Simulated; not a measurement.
Input file for `[SeH]C1=NCO1`:

```yaml
crystal:
  periodic: [false, false, false]
  atoms:
    - {symbol: Se, position_ang: [0.076916, 1.955171, 1.470204]}
    - {symbol: C, position_ang: [0.228141, 0.419754, 0.392471]}
    - {symbol: N, position_ang: [1.204581, -0.380498, 0.177315]}
    - {symbol: C, position_ang: [0.250487, -1.058200, -0.692121]}
    - {symbol: O, position_ang: [-0.787521, -0.070910, -0.362448]}
    - {symbol: H, position_ang: [-1.322535, 2.153663, 1.075542]}
    - {symbol: H, position_ang: [-0.048029, -2.053797, -0.361067]}
    - {symbol: H, position_ang: [0.490161, -1.022283, -1.755694]}
basis:
  gaussian: {orbitals: def2-TZVPP}
correlation: {method: ccsd_t}
```

```sh
$ dft run in.yaml --threads 4 --pin off --events-out ev --progress --plain --max-ram 10444MiB
```

Log, shortened:

```
Functional definition: HF
1358 factors; integrals over basis functions are off by at most 9.7e-4 eV
mean field evaluation 1: about -70926.5337 eV, gradient 3.8e1 eV
mean field evaluation 2: about -70926.8885 eV, gradient 3.9e1 eV
mean field evaluation 4: about -70930.4956 eV, gradient 4.1e0 eV
mean field evaluation 8: about -70930.5778 eV, gradient 4.9e-1 eV
mean field evaluation 16: about -70930.5796 eV, gradient 1.7e-6 eV
mean field -70930.57964452 eV, -2606.6507234625 hartree, gradient 1.7e-6 eV, S^2 0.000000; 0 other end points of the search recorded, 0 dependent functions left out
13 core orbitals not correlated: weight in the atoms' cores, before any rotation towards them, 1.000 or more for the frozen orbitals, at most 0.000 for the correlated occupied ones
reference -70930.57964452 eV, -2606.6507234625 hartree; 19, 19 occupied and 182, 182 virtual orbitals, 1358 factors
second order -27.78352953 eV of doubles, -0.00000000 eV of singles
cycle   1  -27.19692263 eV  change    5.9e-1 eV  update   1.3e-1
cycle   2  -27.96899313 eV  change   -7.7e-1 eV  update   3.9e-2
cycle   3  -28.13094176 eV  change   -1.6e-1 eV  update   1.9e-2
cycle   4  -28.11140487 eV  change    2.0e-2 eV  update   5.1e-3
cycle   5  -28.10985851 eV  change    1.5e-3 eV  update   2.4e-3
cycle   6  -28.11155284 eV  change   -1.7e-3 eV  update   7.3e-4
cycle   7  -28.11095024 eV  change    6.0e-4 eV  update   2.8e-4
cycle   8  -28.11081033 eV  change    1.4e-4 eV  update   9.3e-5
cycle   9  -28.11085035 eV  change   -4.0e-5 eV  update   3.9e-5
perturbative correction -1.30271721 eV, -0.0478739744 hartree
Total energy: -70959.99321208 eV, -2607.7316521331 hartree
```

Run time 2.2 min (4 threads of an Arm Neoverse V1 on a shared host); peak host memory 3.4 GiB.

The correlation energy is -29.414 eV, 4.4 % of it from (T); the T1 diagnostic reads 0.0129.
